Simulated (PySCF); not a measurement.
CH₃F₂Ga (SMILES [CH3][Ga]([F])[F]), singlet, geometry from GFN2-xTB (such geometries of metal compounds can be far from the true shape).

Here is a job for PySCF.
```python
from pyscf import gto, scf, solvent

mol = gto.M(
    atom='''
Ga   -0.014165    0.009395   -0.010680
F    -1.590638   -0.719744   -0.242149
F     0.045749    1.571099   -0.802837
C     1.506782   -0.836218    1.023645
H     1.877832   -0.114101    1.747294
H     2.301201   -1.097239    0.327968
H     1.123387   -1.724797    1.518821
''',
    basis='6-31g',
    charge=0,
    spin=0,
    verbose=4,
)

mf = scf.RHF(mol)
mf = mf.PCM()
mf.with_solvent.method = 'IEF-PCM'
mf.with_solvent.eps = 8.93
mf.with_solvent.r_probe = 0.5
mf.kernel()
```

Task: What does this run give for the nuclear repulsion energy, HOMO energy, dipole moment?

Result: 
```json
{
  "nuclear_repulsion_energy": "285.3785 Eh",
  "HOMO energy": "-12.32 eV",
  "dipole_moment": "4.45 D"
}
```

Task: Roughly what does it cost on one core?

Result: about 20 core-seconds (a rough figure).
